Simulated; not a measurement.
Reaction (isomerisation): `[F][Al]1[CH2][GeH2]1` → `F[CH]1[AlH][GeH2]1`

Program: an electronic-structure code. Geometries: PBE0-D4/def2-TZVP. ΔE: electronic, gas phase. CCSD(T)/CBS is the MP2 limit (def2-TZVPP, def2-QZVPP) plus CCSD(T) − MP2 in def2-TZVPP, frozen cores. DFT in def2-TZVPP. For Ge outer-core shells are correlated without core-valence functions, which leaves a few kJ/mol of doubt a bond. Scalar relativity is left out up to krypton.

`[F][Al]1[CH2][GeH2]1`:

```xyz
8

F     1.773   -2.009   -1.605
Al    0.894   -0.959   -0.697
C    -0.682    0.130   -0.688
Ge    0.277    0.372    1.141
H    -0.748    1.051   -1.270
H    -1.677   -0.310   -0.599
H     0.741    1.819    1.386
H    -0.578   -0.092    2.333
```

`F[CH]1[AlH][GeH2]1`:

```xyz
8

F     1.789   -0.418    1.163
C     0.945    0.057    0.190
Al   -0.368    1.488    0.101
Ge   -0.798   -0.820   -0.420
H     1.479    0.080   -0.778
H    -0.799    2.916    0.633
H    -1.577   -1.512    0.719
H    -0.673   -1.790   -1.608
```

| level | ΔE (kcal/mol) |
| --- | --- |
| PBE-D4 | 66.4 |
| BHLYP | 72.1 |
| HF/CBS(def2) | 73.0 |
| MP2/CBS(def2) | 76.4 |

Problem. What does CCSD(T)/CBS give? (Best estimate.)

Solution. The calculation gave: +73.0 kcal/mol. The listed levels differ from it by -6.6, -0.9, 0.0, 3.4 kcal/mol.

Largest T1 diagnostic among the species: 0.014.

From PBE to PBE0 (25 % exact exchange), in def2-TZVPP and without D4, ΔE moves by +2.4 kcal/mol. Leaving LDA and LC-ωPBE aside and taking each functional with its dispersion term where it has one, the values, not all of them listed here, spread over 6.8 kcal/mol, from revPBE-D4 to PBE-QIDH. LDA lies −0.9 kcal/mol from PBE without D4. At CCSD(T), def2-SVP lies −2.2 kcal/mol from the extrapolated value and def2-TZVPP −0.2 kcal/mol.

CCSD(T)/CBS has its own doubt, a few kJ/mol and more with outer-core shells, so smaller differences from it don't rank the levels.

Wall-clock times of runs on species here (8 atoms): revPBE-D4/def2-TZVPP single point (2 runs), 1.4 to 3.6 s each; LC-wPBE/def2-TZVPP single point (2 runs), 2.1 to 4.1 s each; PBE0-D4/def2-TZVPP single point (2 runs), 2.4 to 6.5 s each; MP2/def2-QZVPP single point (2 runs), 20 to 39 s each; PBE0-D4/def2-TZVP relaxation (2 runs), 18 to 54 s each; PBE0-D4/def2-TZVP vibrational analysis (2 runs), 87 s to 2.8 min each. They ran on 2 threads of Arm Neoverse V1 or Intel Xeon Platinum 8581C. The hosts were shared with other jobs. The program was a development build.
